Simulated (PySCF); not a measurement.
Mo(CNtBu)(CO)5, C10H9MoNO5 (singlet state).
SMILES: `CC(C)(C)[N+]#[C-]->[Mo](<-[C-]#[O+])(<-[C-]#[O+])(<-[C-]#[O+])(<-[C-]#[O+])<-[C-]#[O+]`

The closed-shell ground state was solved at several levels (PySCF, density fitting, gas phase). Isolated species at its PBE0-D3(BJ)/def2-SVP geometry, gas phase. Atoms past krypton carry effective core potentials; spin–orbit coupling is left out.

```tsv
level	basis functions	total energy (Eh)	HOMO (eV)	LUMO (eV)	gap (eV)	dipole (D)
wB97X-D/pcSseg-1 (def2-TZVP on Mo)	357	-885.3520	-7.97	0.36	8.33	6.84
CAM-B3LYP/def2-SVPD	441	-884.6927	-7.43	-0.31	7.12	6.82
```

**Question.** Estimate the row for PBE0/pcSseg-1 (def2-TZVP on Mo), a basis of 357 functions; the other rows only guide the guess.

**Answer.** Total energy -884.7047 Eh, HOMO -6.45 eV, LUMO -1.32 eV, gap 5.13 eV, dipole 6.76 D.

**Question.** Over all these levels, which gives the widest orbital gap and which the narrowest?

**Answer.** wB97X-D/pcSseg-1 (def2-TZVP on Mo) (range-separated hybrid) has the widest, 8.33 eV, and PBE0/pcSseg-1 (def2-TZVP on Mo) (global hybrid, 25 % exact exchange) the narrowest, 5.13 eV. The two share the basis. From the narrowest to the widest the HOMO moves by -1.52 eV and the LUMO by +1.68 eV.

**Question.** How far do the dipole and the HOMO energy spread over the levels?

**Answer.** The dipole runs from 6.76 to 6.84 D (mean 6.80 D) and the HOMO from -7.97 to -6.45 eV.

Note: wB97X-D ran without an empirical dispersion term, which enters the total energy and its gradient alone.

Wall-clock times with 26 atoms in the input: PBE0/pcSseg-1 Mo:def2-TZVP NMR shielding, 77 s; wB97X-D/pcSseg-1 Mo:def2-TZVP NMR shielding, 84 s; TDDFT CAM-B3LYP/def2-SVPD, 2.8 min. They ran on 2 threads of AMD EPYC 9R45. The times give a sense of scale, and aren't a controlled comparison. The hosts were shared with other jobs, which can slow a run.
